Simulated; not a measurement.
Input (wB97X-V/def2-TZVP):

Input:
```yaml
crystal:
  periodic: [false, false, false]
  atoms:
    - {symbol: I, position_ang: [-0.00000000, -0.00000000, -0.02991592]}
    - {symbol: H, position_ang: [0.00000000, 0.00000000, 1.58554378]}
basis:
  gaussian:
    orbitals: def2-TZVP
hamiltonian:
  xc: {name: wB97X-V}
relax: {f_tol: 0.003, max_steps: 100}
```

Output:

```
Functional definition: wB97X-V
integrals: 0.02 GiB planned
433 factors; their error is unknown
integrals: 0.05 GiB planned
111 factors; integrals over basis functions are off by at most 3.6e-6 eV
mean field: 0.16 GiB planned
mean field evaluation 1: about -8116.5355 eV, gradient 7.2e0 eV
mean field evaluation 2: about -8116.7251 eV, gradient 5.2e0 eV
mean field evaluation 4: about -8116.7730 eV, gradient 2.6e-1 eV
mean field evaluation 8: about -8116.9646 eV, gradient 1.4e-2 eV
mean field -8116.96462849 eV, -298.2929482208 hartree, gradient 3.8e-5 eV, S^2 0.000000; 0 other end points of the search recorded, 0 dependent functions left out
the calculation of the forces begins
reference -8116.96462728 eV, -298.2929481765 hartree; 13, 13 occupied and 43, 43 virtual orbitals, 433 factors
relax step   1: F+E_penalty+E_count = -8116.96462849 eV  Δ(F+E_penalty+E_count) = +0.000e0 eV  max|allowed force component| = 2.303e-1 eV/Å  Δτ_max = 0.0000 Å  (25 SCF iters, accepted)
these checks for a lower state are left out or cut short: starts, cluster_reference, orbital_swaps, neighbouring_geometries, increment
integrals: 0.02 GiB planned
433 factors; their error is unknown
integrals: 0.05 GiB planned
111 factors; integrals over basis functions are off by at most 3.6e-6 eV
mean field: 0.16 GiB planned
mean field evaluation 16: about -8116.7744 eV, gradient 1.4e-3 eV
mean field -8116.96562776 eV, -298.2929849431 hartree, gradient 1.8e-5 eV, S^2 0.000000; 0 other end points of the search recorded, 0 dependent functions left out
the calculation of the forces begins
reference -8116.96562655 eV, -298.2929848988 hartree; 13, 13 occupied and 43, 43 virtual orbitals, 433 factors
relax step   2: F+E_penalty+E_count = -8116.96562776 eV  Δ(F+E_penalty+E_count) = -9.993e-4 eV  max|allowed force component| = 1.144e-1 eV/Å  Δτ_max = 0.0083 Å  (31 SCF iters, accepted)
these checks for a lower state are left out or cut short: starts, cluster_reference, orbital_swaps, neighbouring_geometries, increment
integrals: 0.02 GiB planned
433 factors; their error is unknown
integrals: 0.05 GiB planned
111 factors; integrals over basis functions are off by at most 3.6e-6 eV
mean field: 0.16 GiB planned
mean field -8116.96593440 eV, -298.2929962122 hartree, gradient 1.8e-5 eV, S^2 0.000000; 0 other end points of the search recorded, 0 dependent functions left out
the calculation of the forces begins
reference -8116.96593320 eV, -298.2929961679 hartree; 13, 13 occupied and 43, 43 virtual orbitals, 433 factors
relax step   3: F+E_penalty+E_count = -8116.96593440 eV  Δ(F+E_penalty+E_count) = -3.066e-4 eV  max|allowed force component| = 1.272e-3 eV/Å  Δτ_max = 0.0027 Å  (31 SCF iters, accepted)
integrals: 0.02 GiB planned
433 factors; their error is unknown
integrals: 0.05 GiB planned
111 factors; integrals over basis functions are off by at most 3.6e-6 eV
mean field: 0.16 GiB planned
mean field evaluation 32: about -8116.7747 eV, gradient 1.7e-4 eV
mean field -8116.96593440 eV, -298.2929962122 hartree, gradient 1.8e-5 eV, S^2 0.000000; 1 other end points of the search recorded, 0 dependent functions left out
the calculation of the forces begins
reference -8116.96593320 eV, -298.2929961679 hartree; 13, 13 occupied and 43, 43 virtual orbitals, 433 factors
Total energy: -8116.96593320 eV, -298.2929961679 hartree
Atom 0 at    -0.000000     0.000000    -0.024263 Å, force    -0.000000     0.000000    -0.001272 eV/Å
Atom 1 at     0.000000    -0.000000     1.579891 Å, force    -0.000000    -0.000000     0.001272 eV/Å
Dipole moment:    -0.000000     0.000000     0.106122 e Å
```
